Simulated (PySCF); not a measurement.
# Removing an electron from `[SiH3][O][GeH2][N]1CCCC1`

C4H13GeNOSi.
Numbering: `[SiH3:1][O:2][GeH2:3][N:4]1[CH2:5][CH2:6][CH2:7][CH2:8]1` (hydrogens: H9, H10, H11 on Si1; H12, H13 on Ge3; H14, H15 on C5; H16, H17 on C6; H18, H19 on C7; H20, H21 on C8)

Cartesian coordinates in Å at the PBE0-D3(BJ)/def2-SVP level; atoms count from 1:
```xyz
21
C4H13GeNOSi angstrom
Si     3.528    1.037    0.280
O      3.301   -0.241   -0.748
Ge     1.794   -1.052   -1.282
N      0.348   -0.429   -0.391
C     -0.085   -0.849    0.925
C     -1.598   -0.581    0.909
C     -1.785    0.529   -0.148
C     -0.371    0.791   -0.695
H      2.853    2.276   -0.223
H      2.986    0.749    1.648
H      4.993    1.299    0.390
H      1.623   -0.714   -2.769
H      1.974   -2.539   -0.951
H      0.167   -1.905    1.113
H      0.397   -0.250    1.725
H     -2.140   -1.490    0.609
H     -1.970   -0.291    1.903
H     -2.447    0.183   -0.955
H     -2.231    1.443    0.270
H     -0.355    1.006   -1.775
H      0.076    1.668   -0.181
```

Level: CAM-B3LYP/def2-SVPD (PySCF). Frontier orbitals with their largest atomic shares (Löwdin; up to four atoms above 4 %):

```csv
orbital,ε (eV),main atoms
HOMO−3,-10.47,"C6 17 %, C7 17 %, H16 10 %, H18 9 %"
HOMO−2,-10.16,"O2 32 %, Si1 24 %, H11 17 %, H10 8 %"
HOMO−1,-9.61,"O2 43 %, Si1 16 %, H9 11 %, H10 10 %"
HOMO,-7.86,?
LUMO,1.00,"Ge3 25 %, Si1 17 %, O2 6 %, H12 5 %"
LUMO+1,1.07,"Ge3 20 %, Si1 14 %, O2 10 %, H12 8 %"
LUMO+2,1.52,"Si1 25 %, Ge3 22 %, H10 8 %, H9 8 %"
```

Question: What vertical ionisation energy does ΔSCF give, and how far is −ε(HOMO) from it?

Answer: ΔSCF: 8.32 eV (803 kJ/mol; threshold wavelength 149 nm); ⟨S²⟩ of the doublet left behind is 0.756, against 0.75 for a pure doublet. −ε(HOMO) is 7.86 eV, 0.46 eV below it. For the exact functional −ε(HOMO) would equal the first vertical ionisation energy; CAM-B3LYP (range-separated hybrid) falls short of its own ΔSCF value by 6 %. Holes in the HOMO−1 and HOMO−2 were tried too where these lie within 1.2 eV of the HOMO; the lowest converged state counts.

Question: On which atoms does the HOMO lie?

Answer: N4 (nitrogen bonded to 2 C and Ge) 54 %, C8 (sp3 carbon bound to nitrogen) 9 %, C5 (sp3 carbon bound to nitrogen) 9 %, O2 (oxygen bonded to Ge and Si) 5 %. The HOMO−1 lies 1.75 eV lower.

Question: How many of the 10 lowest singlet excitations (vertical TDDFT, same level) lie below the ionisation energy?

Answer: All 10; they run from 5.98 to 7.71 eV.

Question: What kinetic energy would electrons from this vertical process carry with Lyman-α light (10.199 eV)?

Answer: 10.20 − 8.32 = 1.88 eV.

Question: What total energies stand behind the ΔSCF value?

Answer: E(N) = -2656.20997 Eh and E(N − 1) = -2655.90418 Eh at the same geometry, 0.30579 Eh apart.

Geometry: PBE0-D3(BJ)/def2-SVP, one conformer, isolated molecule. The calculation is non-relativistic, for germanium too.

Time and hardware: the TDDFT CAM-B3LYP/def2-SVPD run behind this (21 atoms in its input) took 7.1 min (wall time) on one thread of Arm Neoverse N1, with a peak memory of 1.5 GiB. The host was shared, so the time is rough.
